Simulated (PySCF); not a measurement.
C3H10NSi (SMILES CC(C)[N][SiH3]), doublet, geometry from GFN2-xTB.

The PySCF input:
```python
from pyscf import gto, scf, mp

mol = gto.Mole()
mol.atom = '''
    C    -1.031683    1.416279    0.432621
    C    -0.754856   -0.062696    0.719371
    C    -1.953369   -0.939370    0.299189
    N     0.410218   -0.579824    0.171197
    Si    1.706782   -0.022106   -0.737866
    H    -1.943080    1.736507    0.931810
    H    -1.142005    1.566304   -0.638693
    H    -0.202817    2.025988    0.782822
    H    -0.655485   -0.187403    1.815154
    H    -1.736187   -1.983718    0.503025
    H    -2.845940   -0.642735    0.843436
    H    -2.126752   -0.821501   -0.767295
    H     2.890106   -0.513650   -0.022572
    H     1.579082   -0.715978   -2.029784
    H     1.856060    1.419164   -0.993246
'''
mol.basis = '6-31g*'
mol.charge = 0
mol.spin = 1
mol.verbose = 4
mol.build()

mf = scf.UHF(mol)
mf.kernel()

pt = mp.MP2(mf, frozen=9)
pt.kernel()
print('E(MP2) = %.10f' % pt.e_tot)
```

Task: What does this run give for the nuclear repulsion energy, SCF-reference dipole moment, SCF-reference Mulliken (on the basis functions themselves) charges in atom order, SCF-reference HOMO energy, MP2 correlation energy?

Result: 
```json
{
  "nuclear_repulsion_energy": "233.8138 Eh",
  "SCF-reference dipole moment": "1.46 D",
  "SCF-reference Mulliken (on the basis functions themselves) charges in atom order": "C1 -0.51, C2 0.00, C3 -0.48, N4 -0.52, Si5 0.77, H6 0.17, H7 0.16, H8 0.17, H9 0.18, H10 0.19, H11 0.16, H12 0.16, H13 -0.15, H14 -0.15, H15 -0.18",
  "SCF-reference HOMO energy": "-9.99 eV",
  "MP2 correlation energy": "-0.5971 Eh"
}
```

These values belong to the state on which the SCF converged, which isn't shown to be the lowest.
